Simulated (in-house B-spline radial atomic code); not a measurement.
Whole-atom quantities along the 65-electron series, configuration 1s2 2s2 2p6 3s2 3p6 3d10 4s2 4p6 4d10 4f14 5s2 5p1/2(2) 5p3/2(1). Breit and QED terms are first order and not part of the total energy; the density at the nucleus is averaged over the nuclear charge. Computed with a B-spline radial code for spherical atoms: Dirac-Hartree-Fock, jj configuration that fills j = l - 1/2 first, finite nuclei.

For ions that NIST doesn't list, the configuration is carried over from the isoelectronic series.

```
  ion    Z  E/Z² (Eh)  Σ<r²> (bohr²)  n(0)/Z³ (bohr⁻³)  Lamb diamagnetic shielding (ppm)  repulsion over attraction  Breit energy (eV)  vacuum polarisation (eV)
No37+  102    -3.4681         4.9606            11.667                           16180.8                    0.10306            1448.31                   -410.52
Lr38+  103    -3.4877         4.7976            12.269                           16481.9                    0.10175            1502.46                   -437.53
Rf39+  104    -3.5076         4.6422            12.976                             16791                    0.10043            1558.43                   -466.73
Db40+  105    -3.5276         4.4939            13.734                           17107.7                   0.099109            1616.23                   -498.01
Sg41+  106    -3.5479         4.3521            14.545                           17432.4                   0.097794            1675.94                   -531.53
Bh42+  107    -3.5685         4.2165            15.415                           17765.6                   0.096481            1737.62                   -567.49
Hs43+  108    -3.5893         4.0868            16.379                           18108.3                   0.095166            1801.41                   -606.24
Mt44+  109    -3.6103         3.9626            17.268                           18458.4                   0.093864            1867.18                   -647.03
Ds45+  110    -3.6316         3.8435            18.268                           18819.1                    0.09256            1935.24                   -691.07
Rg46+  111    -3.6533         3.7293            19.431                           19191.8                   0.091249            2005.74                   -738.93
Cn47+  112    -3.6753         3.6197            20.623                             19575                   0.089942            2078.62                   -790.04
Fl49+  114    -3.7204         3.4132            23.298                           20378.4                   0.087325            2232.22                   -904.35
Mc50+  115    -3.7436          3.316            24.853                           20801.2                    0.08601            2313.27                   -968.65
Lv51+  116    -3.7671         3.2224            26.449                           21237.2                   0.084698            2397.18                  -1037.41
Ts52+  117    -3.7912         3.1323            28.226                           21689.6                    0.08338             2484.3                  -1112.03
Og53+  118    -3.8158         3.0455            30.145                           22158.6                   0.082059            2574.72                  -1192.62
```

Question: With what power of Z does the column «Σ<r²> (bohr²)» change over this range?

Answer: A fit of the logarithm of its size against log Z from Z = 102 to 118 has slope -3.34. Unscreened non-relativistic hydrogenic orbitals would give -2.

Run times: 16 timed runs behind this needed 0.63 to 2.2 s of wall time each (median 0.95 s), on one thread (processor not recorded).
